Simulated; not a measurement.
Relaxation of [SnI3]+ (intended: SMILES [I][Sn+]([I])[I]; positions of Sn1 and I4 exchanged). Method: PBE0/def2-TZVP with def2 ECPs, restricted.

Input:
```yaml
crystal:
  periodic: [false, false, false]
  atoms:
    - { symbol: Sn, position_ang: [-1.5502, 1.6927, -1.4416] }
    - { symbol: I, position_ang: [2.5502, -0.4919, -0.7751] }
    - { symbol: I, position_ang: [-1.0, -1.2015, 2.2155] }
    - { symbol: I, position_ang: [-0.0001, 0.0007, 0.0013] }
basis:
  gaussian: { orbitals: def2-TZVP }
hamiltonian:
  xc: pbe0
total_charge: 1
magnetization:
  spin_polarized: false
relax:
  f_tol: 0.004
  max_steps: 150
  escape_saddle: false
```

Output:

```
[...]
the calculation of the forces begins
reference -30131.32979213 eV, -1107.3059461120 hartree; 48, 48 occupied and 152, 152 virtual orbitals, 1715 factors
relax step  15: F+E_penalty+E_count = -30131.32976194 eV  Δ(F+E_penalty+E_count) = -4.455e-3 eV  max|allowed force component| = 2.377e-1 eV/Å  Δτ_max = 0.0322 Å  (34 SCF iters, accepted)
these checks for a lower state are left out or cut short: starts, cluster_reference, orbital_swaps, neighbouring_geometries, increment
integrals: 0.16 GiB planned
1715 factors; their error is unknown
mean field: 1.51 GiB planned
mean field -30131.24063811 eV, -1107.3026697620 hartree, gradient 2.6e-5 eV, S^2 0.000000; 0 other end points of the search recorded, 0 dependent functions left out
the calculation of the forces begins
reference -30131.24066848 eV, -1107.3026708783 hartree; 48, 48 occupied and 152, 152 virtual orbitals, 1715 factors
relax step  16: F+E_penalty+E_count = -30131.24063811 eV  Δ(F+E_penalty+E_count) = +8.912e-2 eV  max|allowed force component| = 8.993e-1 eV/Å  Δτ_max = 0.1181 Å  (39 SCF iters, rejected (line search))
these checks for a lower state are left out or cut short: starts, cluster_reference, orbital_swaps, neighbouring_geometries, increment
integrals: 0.16 GiB planned
1715 factors; their error is unknown
mean field: 1.52 GiB planned
mean field evaluation 192: about -30130.4345 eV, gradient 3.6e-2 eV
mean field -30131.33939696 eV, -1107.3062990830 hartree, gradient 2.0e-5 eV, S^2 0.000000; 0 other end points of the search recorded, 0 dependent functions left out
the calculation of the forces begins
reference -30131.33942728 eV, -1107.3063001970 hartree; 48, 48 occupied and 152, 152 virtual orbitals, 1715 factors
relax step  17: F+E_penalty+E_count = -30131.33939696 eV  Δ(F+E_penalty+E_count) = -9.635e-3 eV  max|allowed force component| = 3.880e-2 eV/Å  Δτ_max = 0.0589 Å  (34 SCF iters, accepted)
these checks for a lower state are left out or cut short: starts, cluster_reference, orbital_swaps, neighbouring_geometries, increment
integrals: 0.16 GiB planned
1715 factors; their error is unknown
mean field: 1.52 GiB planned
mean field -30131.34481443 eV, -1107.3064981714 hartree, gradient 2.1e-5 eV, S^2 0.000000; 0 other end points of the search recorded, 0 dependent functions left out
the calculation of the forces begins
reference -30131.34484480 eV, -1107.3064992874 hartree; 48, 48 occupied and 152, 152 virtual orbitals, 1715 factors
relax step  18: F+E_penalty+E_count = -30131.34481443 eV  Δ(F+E_penalty+E_count) = -5.417e-3 eV  max|allowed force component| = 3.954e-2 eV/Å  Δτ_max = 0.0607 Å  (34 SCF iters, accepted)
these checks for a lower state are left out or cut short: starts, cluster_reference, orbital_swaps, neighbouring_geometries, increment
integrals: 0.16 GiB planned
1715 factors; their error is unknown
mean field: 1.52 GiB planned
mean field -30131.35518387 eV, -1107.3068792411 hartree, gradient 2.7e-5 eV, S^2 0.000000; 0 other end points of the search recorded, 0 dependent functions left out
the calculation of the forces begins
reference -30131.35521428 eV, -1107.3068803587 hartree; 48, 48 occupied and 152, 152 virtual orbitals, 1715 factors
relax step  19: F+E_penalty+E_count = -30131.35518387 eV  Δ(F+E_penalty+E_count) = -1.037e-2 eV  max|allowed force component| = 9.731e-2 eV/Å  Δτ_max = 0.1433 Å  (40 SCF iters, accepted)
these checks for a lower state are left out or cut short: starts, cluster_reference, orbital_swaps, neighbouring_geometries, increment
integrals: 0.17 GiB planned
1715 factors; their error is unknown
mean field: 1.53 GiB planned
mean field -30131.34985568 eV, -1107.3066834336 hartree, gradient 8.9e-6 eV, S^2 0.000000; 0 other end points of the search recorded, 0 dependent functions left out
the calculation of the forces begins
reference -30131.34988591 eV, -1107.3066845446 hartree; 48, 48 occupied and 152, 152 virtual orbitals, 1715 factors
relax step  20: F+E_penalty+E_count = -30131.34985568 eV  Δ(F+E_penalty+E_count) = +5.328e-3 eV  max|allowed force component| = 2.686e-1 eV/Å  Δτ_max = 0.1949 Å  (40 SCF iters, rejected (line search))
these checks for a lower state are left out or cut short: starts, cluster_reference, orbital_swaps, neighbouring_geometries, increment
integrals: 0.17 GiB planned
1715 factors; their error is unknown
mean field: 1.52 GiB planned
mean field evaluation 224: about -30131.3608 eV, gradient 2.2e-3 eV
mean field -30131.36083897 eV, -1107.3070870622 hartree, gradient 3.8e-5 eV, S^2 0.000000; 0 other end points of the search recorded, 0 dependent functions left out
the calculation of the forces begins
reference -30131.36086935 eV, -1107.3070881787 hartree; 48, 48 occupied and 152, 152 virtual orbitals, 1715 factors
relax step  21: F+E_penalty+E_count = -30131.36083897 eV  Δ(F+E_penalty+E_count) = -5.655e-3 eV  max|allowed force component| = 7.174e-2 eV/Å  Δτ_max = 0.0948 Å  (34 SCF iters, accepted)
these checks for a lower state are left out or cut short: starts, cluster_reference, orbital_swaps, neighbouring_geometries, increment
integrals: 0.17 GiB planned
1715 factors; their error is unknown
mean field: 1.53 GiB planned
mean field -30131.36081412 eV, -1107.3070861489 hartree, gradient 1.7e-5 eV, S^2 0.000000; 0 other end points of the search recorded, 0 dependent functions left out
the calculation of the forces begins
reference -30131.36084450 eV, -1107.3070872653 hartree; 48, 48 occupied and 152, 152 virtual orbitals, 1715 factors
relax step  22: F+E_penalty+E_count = -30131.36081412 eV  Δ(F+E_penalty+E_count) = +2.485e-5 eV  max|allowed force component| = 9.158e-2 eV/Å  Δτ_max = 0.0498 Å  (34 SCF iters, rejected (line search))
these checks for a lower state are left out or cut short: starts, cluster_reference, orbital_swaps, neighbouring_geometries, increment
integrals: 0.17 GiB planned
1715 factors; their error is unknown
mean field: 1.53 GiB planned
mean field -30131.36186507 eV, -1107.3071247706 hartree, gradient 7.7e-6 eV, S^2 0.000000; 0 other end points of the search recorded, 0 dependent functions left out
the calculation of the forces begins
reference -30131.36189541 eV, -1107.3071258857 hartree; 48, 48 occupied and 152, 152 virtual orbitals, 1715 factors
relax step  23: F+E_penalty+E_count = -30131.36186507 eV  Δ(F+E_penalty+E_count) = -1.026e-3 eV  max|allowed force component| = 7.450e-3 eV/Å  Δτ_max = 0.0241 Å  (35 SCF iters, accepted)
these checks for a lower state are left out or cut short: starts, cluster_reference, orbital_swaps, neighbouring_geometries, increment
integrals: 0.17 GiB planned
1715 factors; their error is unknown
mean field: 1.53 GiB planned
mean field -30131.36230319 eV, -1107.3071408712 hartree, gradient 1.5e-5 eV, S^2 0.000000; 0 other end points of the search recorded, 0 dependent functions left out
the calculation of the forces begins
reference -30131.36233353 eV, -1107.3071419863 hartree; 48, 48 occupied and 152, 152 virtual orbitals, 1715 factors
relax step  24: F+E_penalty+E_count = -30131.36230319 eV  Δ(F+E_penalty+E_count) = -4.381e-4 eV  max|allowed force component| = 6.654e-3 eV/Å  Δτ_max = 0.0324 Å  (34 SCF iters, accepted)
these checks for a lower state are left out or cut short: starts, cluster_reference, orbital_swaps, neighbouring_geometries, increment
integrals: 0.17 GiB planned
1715 factors; their error is unknown
mean field: 1.53 GiB planned
mean field -30131.36232857 eV, -1107.3071418040 hartree, gradient 8.1e-6 eV, S^2 0.000000; 0 other end points of the search recorded, 0 dependent functions left out
the calculation of the forces begins
reference -30131.36235890 eV, -1107.3071429187 hartree; 48, 48 occupied and 152, 152 virtual orbitals, 1715 factors
relax step  25: F+E_penalty+E_count = -30131.36232857 eV  Δ(F+E_penalty+E_count) = -2.538e-5 eV  max|allowed force component| = 6.347e-4 eV/Å  Δτ_max = 0.0050 Å  (36 SCF iters, accepted)
integrals: 0.17 GiB planned
1715 factors; their error is unknown
mean field: 1.53 GiB planned
mean field evaluation 256: about -30130.4568 eV, gradient 1.2e0 eV
mean field -30131.36232857 eV, -1107.3071418040 hartree, gradient 8.0e-6 eV, S^2 0.000000; 1 other end points of the search recorded, 0 dependent functions left out
the calculation of the forces begins
reference -30131.36235890 eV, -1107.3071429187 hartree; 48, 48 occupied and 152, 152 virtual orbitals, 1715 factors
Total energy: -30131.36235890 eV, -1107.3071429187 hartree
Atom 0 at    -1.547385     0.901110    -0.362368 Å, force    -0.000171     0.000532    -0.000635 eV/Å
Atom 1 at     2.826354     0.045889    -1.666548 Å, force    -0.000063     0.000027    -0.000004 eV/Å
Atom 2 at    -2.266074    -0.410235     1.850186 Å, force     0.000326    -0.000326     0.000261 eV/Å
Atom 3 at     0.987004    -0.536764     0.178829 Å, force    -0.000092    -0.000234     0.000378 eV/Å
Dipole moment:    -0.398590     0.404345    -0.330388 e Å
```

Vibrations at the relaxed geometry, end of the output:

```
these checks for a lower state are left out or cut short: stability, starts, cluster_reference, orbital_swaps, neighbouring_geometries, increment
integrals: 0.17 GiB planned
1715 factors; their error is unknown
mean field: 1.53 GiB planned
mean field -30131.36231971 eV, -1107.3071414786 hartree, gradient 3.0e-6 eV, S^2 0.000000; 0 other end points of the search recorded, 0 dependent functions left out
the calculation of the forces begins
reference -30131.36234994 eV, -1107.3071425895 hartree; 48, 48 occupied and 152, 152 virtual orbitals, 1715 factors
Total energy: -30131.36236950 eV, -1107.3071433081 hartree
Atom 0 at    -1.547385     0.901110    -0.362368 Å, force    -0.000184     0.000473    -0.000546 eV/Å
Atom 1 at     2.826354     0.045889    -1.666548 Å, force    -0.000013     0.000007    -0.000005 eV/Å
Atom 2 at    -2.266074    -0.410235     1.850186 Å, force     0.000349    -0.000295     0.000205 eV/Å
Atom 3 at     0.987004    -0.536764     0.178829 Å, force    -0.000151    -0.000186     0.000345 eV/Å
Dipole moment:    -0.398589     0.404347    -0.330391 e Å
Vibrations: 23.00 30.62 50.35 130.50 207.89 220.31 cm⁻¹, zero-point energy 0.041081 eV
```

Outcome: it ends as another isomer, the chain I3–Sn1–I4–I2 (compared with the intended structure, not the start, Sn1–I2 is missing and I2–I4 is new); minimum. Another start of this set ends 13.5 kcal/mol lower at this level (the intended structure, SMILES [I][Sn+]([I])[I]; D3h). Bonds are judged by distance (1.2 times the sum of covalent radii, 1.32 for bridging hydrogen, 1.5 where pieces are held stiffly; atoms across a flat four-ring of two O, N, S or halogen bridges, and doubly bridged s-block atoms, are not joined). Atom labels in these lines count from 1, the log counts from 0.
